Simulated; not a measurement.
`CBC(N)[SiH3]` + `[NH2][AlH2]` → `CB[NH][AlH2]` + `NC[SiH3]`  (ligand exchange at a B–C bond)

Isolated molecules relaxed with PBE0-D4/def2-TZVP; ΔE leaves out vibrations. CBS: MP2 limit from def2 TZ/QZ plus the TZ coupled-cluster correction, frozen cores. This one scheme is used for every species. Functionals use def2-TZVPP. B3LYP here is the variant with VWN-RPA as its local correlation; programs differ in this. HSE06 is defined as in plane-wave codes. Each species was taken in one conformer, which may not be the lowest. Close contacts that the SMILES don't draw, and that count in the energies: H···Al 1.95 Å in `CB[NH][AlH2]`.

Problem. Is it downhill or uphill in electronic energy at CCSD(T)/CBS, and by how much? (Estimate.)

Solution. The calculation gave: Downhill: ΔE = -93.5 kJ/mol.

Problem. What do these levels give: BLYP-D4, r2SCAN0-D4, PBE-QIDH, r2SCAN, B3LYP, HSE06, MP2/def2-SVP, CCSD(T)/def2-SVP, CCSD(T)/def2-TZVPP, MP2/def2-QZVPP, SCS-MP2/def2-QZVPP, HF/CBS(def2)? (Best estimate.)

Solution. Computed: BLYP-D4 -86.2, r2SCAN0-D4 -95.5, PBE-QIDH -96.5, r2SCAN -95.6, B3LYP -95.3, HSE06 -97.5, MP2/def2-SVP -109.8, CCSD(T)/def2-SVP -111.4, CCSD(T)/def2-TZVPP -94.3, MP2/def2-QZVPP -91.9, SCS-MP2/def2-QZVPP -94.0, HF/CBS(def2) -96.1 kJ/mol.

Problem. What do rigid-rotor, harmonic-oscillator terms from PBE0-D4/def2-TZVP frequencies (298.15 K, 1 bar) make of the CCSD(T)/CBS value? (Estimate.)

Solution. The calculation gave: ΔZPE = +5.5 kJ/mol, ΔH = -90.0 kJ/mol, ΔS = -3 J/(mol·K), ΔG = -89.2 kJ/mol.

Largest T1 diagnostic among the species: 0.012.

The D4 term adds +5.8 kJ/mol with B3LYP and +3.4 kJ/mol with PBE0; it sums over pairs of atoms, weighted by their polarisabilities, and B3LYP, whose exchange is more repulsive, gets the larger term. Leaving LDA and LC-ωPBE aside and taking each functional with its dispersion term where it has one, the values spread over 10.3 kJ/mol, from PBE-QIDH to BLYP-D4.

Wall times of runs on species here (6 to 15 atoms): BLYP-D4/def2-TZVPP single point (4 runs), 1.6 to 2.7 s each on 2 to 4 threads; LC-wPBE/def2-TZVPP single point (4 runs), 2 to 3.3 s each on 2 to 4 threads; r2SCAN0-D4/def2-TZVPP single point (4 runs), 2.5 to 6.5 s each on 2 to 4 threads; PBE0-D4/def2-TZVP relaxation (4 runs), 10 to 40 s each on 2 to 4 threads; CCSD(T)/def2-QZVPP single point, 77 s on 2 threads; CCSD(T)/def2-TZVPP single point (4 runs), 8 s to 16 min each on 2 to 4 threads. The processor was Arm Neoverse V2 (where recorded). Some hosts were shared, so the times are rough. The program was a development build.
